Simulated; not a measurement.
A nudged elastic band was laid between two geometries of CH₂FSi₂ (6 atoms, charge 1, multiplicity 1).

Level of theory: RKS revPBE-D4/def2-SVPD.

```yaml
movable_images: 7
climbing_image: yes
spring: 5.0 eV/Å²
optimiser: quadratic models (default)
start_path: through a guess of the saddle point
force_threshold: 0.03 eV/Å
iteration_limit: 60
end_points: relaxed
```

Initial state:

```xyz
6
Properties=species:S:1:pos:R:3
F -0.887 -2.382 0.839
Si -0.516 -0.812 0.895
C 0.170 -0.063 -0.520
Si 0.744 1.361 -1.145
H -0.836 -0.227 2.219
H 1.325 2.123 -2.288
```

Final state:

```xyz
6
Properties=species:S:1:pos:R:3
F -0.614 -2.101 0.250
Si -0.337 -0.542 0.575
C 0.353 0.528 -0.633
Si 0.756 2.258 -0.539
H -0.731 -0.187 1.959
H 0.574 0.043 -1.612
```

Task: Which bonds break or form, and what moves?

Result: Bonds broken: Si4–H6. Bonds formed: C3–H6.

Task: What energy profile does the band end with?

Result: The run converged. The highest image is number 4 of 0 to 8, 11.3 kcal/mol above the first end and 49.8 kcal/mol above the last; the last end lies 38.6 kcal/mol below the first. A vibrational analysis at the climbing image gives one clearly imaginary mode, 637i cm⁻¹: a first-order saddle point. The orbitals stay closed-shell, which can raise the energy where a bond breaks towards radicals; this wasn't checked here.

```
image  path coordinate (Å)  energy (kcal/mol)  Si4–H6 (Å)  C3–H6 (Å)
    0                 0.00                0.0        1.49       3.04
    1                 0.50                0.7        1.49       2.98
    2                 1.01                3.3        1.49       2.82
    3                 1.51                7.7        1.51       2.53
    4                 2.02               11.3        1.55       2.11
    5                 2.42                4.1        1.65       1.69
    6                 2.82              -21.9        1.82       1.28
    7                 3.22              -36.4        2.17       1.13
    8                 3.62              -38.6        2.47       1.11
```

Task: What is the geometry of the highest image?

Result: 
```xyz
6
Properties=species:S:1:pos:R:3
F -0.487 -2.180 0.421
Si -0.463 -0.637 0.891
C 0.181 0.552 -0.244
Si 0.751 1.901 -1.149
H -0.998 -0.399 2.254
H 1.015 0.764 -2.173
```

Task: What are the harmonic wavenumbers there?

Result: 637i, 105, 117, 318, 360, 485, 530, 736, 919, 1247, 1935, 2267 cm⁻¹.

The band took 19 iterations and about 7 core-minutes.

The run took 3.7 min on 2 threads of Intel(R) Xeon(R) Platinum 8259CL CPU @ 2.50GHz (Skylake/Cascade Lake) (shared host), peak memory 0.16 GiB.
